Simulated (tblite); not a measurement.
Compound: C5H3F3 (charge +1 and doublet state).
Numbering: `[CH+:1]=[C:2]/[C:3]([F:4])=[C:5](\[F:6])[CH2:7][F:8]` (hydrogens: H9 on C1; H10, H11 on C7)

Computed geometry: GFN2-xTB, gas phase. This method treats the open shell by occupation alone, without spin polarisation.

Problem. What internal coordinates does the optimisation give?

Solution. 
```tsv
bond	length (bohr)	order
C1=C2	2.295	double
C2–C3	2.625	single
C3–F4	2.481	single
C3=C5	2.644	double
C5–F6	2.455	single
C5–C7	2.795	single
C7–F8	2.533	single
C1–H9	2.003	single
C7–H10, C7–H11	2.099	single
```

Bonds in one row agree within 0.02 bohr and their mean is given. Orders are formal, as drawn. A selection of angles:
```tsv
angle	degrees
C2–C1–H9	179.5
C1–C2–C3	179.0
C2–C3–F4	118.9
C2–C3–C5	124.1
F4–C3–C5	117.0
C3–C5–F6	118.4
C3–C5–C7	123.8
F6–C5–C7	117.8
C5–C7–F8	111.9
C5–C7–H10	111.4
F8–C7–H10	108.2
H10–C7–H11	105.5
```

Dihedral angles: C2–C3–C5–F6 0° (synperiplanar); C3–C5–C7–F8 180° (antiperiplanar).

The 4 C–C bonds span 1.214 Å (C1=C2, drawn double in a drawing that doesn't fit all lengths) to 1.479 Å (C5–C7, drawn single in a drawing that doesn't fit all lengths), a spread of 0.265 Å. C5 (carbon bonded to 2 C and F) is planar (angles 123.8°, 118.4° and 117.8°, sum 360.0°, 0.00 Å off the plane of its three neighbours). The 8 heavy atoms lie in one plane (0.002 Å rms). C3 (carbon bonded to 2 C and F) is planar (angles 124.1°, 118.9° and 117.0°, sum 360.0°, 0.00 Å off the plane of its three neighbours). The 3 C–F bonds span 1.299 Å (C5–F6, drawn single in a drawing that doesn't fit all lengths) to 1.341 Å (C7–F8, drawn single in a drawing that doesn't fit all lengths), a spread of 0.042 Å.

Point group: Cs (every atom within 0.08 Å of its image). Its GFN2-xTB frequencies are all real (lowest 70 cm⁻¹).

On AMD EPYC 7B13, one thread, on a shared host, this took 0.43 s of wall time. These figures are those of the optimisation.

One conformer stands for the species.
